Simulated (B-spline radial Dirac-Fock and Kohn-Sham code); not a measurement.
The computed values come from an atomic code on a B-spline grid: Dirac-Fock (average of configuration) total-energy differences with a finite nucleus, the Breit interaction including its frequency dependence, and self-energy and vacuum-polarisation corrections. Free atoms and ions in their tabulated ground configurations, energies from the vacuum level.

**Question.** Order these levels by binding energy, lowest first.
A. Cs²⁺ 3d5/2
B. Hg³⁺ 4s
C. Ac⁴⁺ 4p3/2
D. Ta²⁺ 4s
E. Sb⁵⁺ 3d3/2
F. Co²⁺ 2p3/2

**Answer.** D (595.5 eV), E (606.5 eV), A (750.5 eV), F (815.1 eV), B (852.7 eV), C (974.5 eV).
